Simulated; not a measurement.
Reactions of `[SH][Al]([Cl])[Cl]`.

Program: an electronic-structure code. Geometries: PBE0-D4/def2-TZVP. ΔE: electronic, gas phase. CCSD(T)/CBS is the MP2 limit (def2-TZVPP, def2-QZVPP) plus CCSD(T) − MP2 in def2-TZVPP, frozen cores. This one scheme is used for every species. Double bonds are as drawn, so ΔE can hold a change between cis and trans. For Ge, Se outer-core shells are correlated without core-valence functions, which leaves a few kJ/mol of doubt a bond. Scalar relativity is left out up to krypton. One conformer a species, not always the lowest.

Order these by ΔE at CCSD(T)/CBS, lowest first. (Estimate.)
A. `[SH][Al]([Cl])[Cl]` + `C[SeH]` → `C[Se][Al]([Cl])[Cl]` + H₂S
B. `[SH][Al]([Cl])[Cl]` + `N=C=O` → `O=C=[N][Al]([Cl])[Cl]` + H₂S
C. `[SH][Al]([Cl])[Cl]` + `C#C/C=C/C` → `C#[C][Al]([Cl])[Cl]` + `C/C=C/S`
D. `[SH][Al]([Cl])[Cl]` + `OC(F)(F)[SiH3]` → `[OH][Al]([SH])[Cl]` + `FC(F)([SiH3])Cl`
E. `[SH][Al]([Cl])[Cl]` + `N=[C]([SiH3])[GeH3]` → `[Cl][Al]([Cl])[GeH3]` + `N=C([SiH3])S`
F. `[SH][Al]([Cl])[Cl]` + NH₃ → `[NH2][Al]([Cl])[Cl]` + H₂S
G. `[SH][Al]([Cl])[Cl]` + `C=N` → `N=[CH][Al]([SH])[Cl]` + HCl
H. `[SH][Al]([Cl])[Cl]` + `C[Si]N` → `[CH3][Al]([SH])[Cl]` + `N[Si]Cl`

B (-0.26 eV), A (-0.07 eV), H (+0.08 eV), F (+0.18 eV), D (+0.57 eV), E (+0.79 eV), C (+0.93 eV), G (+1.73 eV).

Largest T1 diagnostic: 0.018, for `N=C=O`.

Wall-clock times of runs on species here (2 to 11 atoms): PBE0-D4/def2-TZVPP single point (23 runs), 0.2 to 4.6 s each; PBE0-D4/def2-TZVP vibrational analysis (20 runs), 1.5 s to 2.9 min each. They ran on 2 to 4 threads of various AMD EPYC, Arm Neoverse and Intel Xeon processors (where recorded). Some hosts were shared with other jobs. The program was a development build.
